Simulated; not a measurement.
`C[Si](F)(F)F` + H₂ → `C[SiH](F)F` + H–F at 500 K and 1 bar (hydrogenolysis of the Si–F bond).

Calculated with an electronic-structure code (gas phase, PBE0-D4/def2-TZVP geometries, no zero-point term in ΔE). CCSD(T)/CBS is the MP2 limit (def2-TZVPP, def2-QZVPP) plus CCSD(T) − MP2 in def2-TZVPP, frozen cores. This one scheme is used for every species.

| species | CCSD(T)/CBS energy (Eh) | H − E (kJ/mol) | S (J/(mol·K)) |
| --- | --- | --- | --- |
| `C[Si](F)(F)F` | -628.55041 | 161.6 | 369.7 |
| H₂ | -1.17544 | 41.0 | 145.5 |
| `C[SiH](F)F` | -529.27654 | 171.3 | 356.1 |
| H–F | -100.39570 | 39.4 | 188.7 |

H − E and S are ideal-gas, rigid-rotor, harmonic terms from PBE0-D4/def2-TZVP. For small species the MP2-based limit differs from directly extrapolated CCSD(T) by up to some mEh (0.8 for H₂); such offsets cancel only in part. 1 Eh = 2625.50 kJ/mol, R = 8.31446 J/(mol·K).

Q: By hand: ΔE, ΔH, ΔS and ΔG.

A: ΔE = (-529.27654) + (-100.39570) − (-628.55041) − (-1.17544) = 0.05361 Eh = 140.8 kJ/mol. Δ(H − E) = 171.3 + 39.4 − 161.6 − 41.0 = 8.1, so ΔH = 148.9 kJ/mol. ΔS = 356.1 + 188.7 − 369.7 − 145.5 = 29.6 J/(mol·K). ΔG = 148.9 − 500 × (29.6)/1000 = 134.1 kJ/mol.

Q: By hand: the equilibrium constant, and the temperature at which ΔG would vanish if ΔH and ΔS stayed fixed.

A: log₁₀ K = −ΔG/(RT ln 10) = -14.0. ΔG = 0 at ΔH/ΔS = 5030 K, far beyond where these terms or the molecules hold.

ΔH outweighs TΔS. A doubt of 5 kJ/mol in ΔE shifts log₁₀ K by 0.5 here. These are equilibria of isolated gas molecules and say nothing of rates. Largest T1 diagnostic: 0.011 (customary marks: 0.02 for closed shells, 0.045 for open ones).

Wall-clock times of runs on species here (2 to 8 atoms): CCSD(T)/def2-QZVPP single point (2 runs), 0.15 to 0.75 s each; PBE0-D4/def2-TZVP vibrational analysis (4 runs), 0.15 s to 2.1 min each. They ran on 2 threads of AMD EPYC 7R13 (where recorded). Some hosts were shared with other jobs. The program was a development build.
